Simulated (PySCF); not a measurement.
Lowest empty level (eV) of eight compounds of closed-shell metals: PBE beside ωB97X, computed with PySCF for isolated molecules in the bases named; differences from unrounded values. The eight are the first of their class met in an unordered collection, after screening for sound electronic states; none was chosen by its value. Each molecule has one DFT geometry for both levels.

```
molecule                                                                                                                                            basis  ωB97X    PBE  difference
---------------------------------------------------------------------------------------------------------------------------------------------  ----------  -----  -----  ----------
Al(Cl)(vinyl)(OH) (C2H4AlClO), SMILES C=[CH][Al]([Cl])[OH]                                                                                      def2-TZVP   0.85  -2.11       -2.96
Ga(Cl)2(OH)(OH2) (Cl₂GaH₃O₂), SMILES O.[OH][Ga]([Cl])[Cl] (of its parts, which are bonded in the computed structure), neutral, multiplicity 1   def2-TZVP   1.18  -1.83       -3.01
Be(OH)(NMe2) (C2H7BeNO), SMILES C[N](C)[Be][OH]                                                                                                 def2-TZVP   1.48  -0.80       -2.28
Ga(F)2(OH)(OH2) (F2GaH3O2), SMILES O.[OH][Ga]([F])[F] (of its parts, which are bonded in the computed structure), neutral, multiplicity 1       def2-TZVP   1.30  -1.77       -3.07
Ga(Me)2(NH2) (C2H8GaN), SMILES [CH3][Ga]([NH2])[CH3]                                                                                            def2-TZVP   2.04  -0.60       -2.65
GeH₄MgSe, SMILES [SeH][Mg][GeH3]                                                                                                               def2-TZVPD   0.26  -2.05       -2.31
Al(H)(Me)2(OH2) (C2H9AlO), SMILES O.[CH3][AlH][CH3] (of its parts, which are bonded in the computed structure), neutral, multiplicity 1         def2-TZVP   1.70  -1.31       -3.01
C2H7AlClN, SMILES [CH2]([Al]([NH2])[Cl])C                                                                                                       def2-TZVP   1.78  -0.90       -2.68
```

PBE lies below ωB97X in 8 and above it in 0 of the eight; the mean signed difference is -2.75 and the largest -3.07 eV.
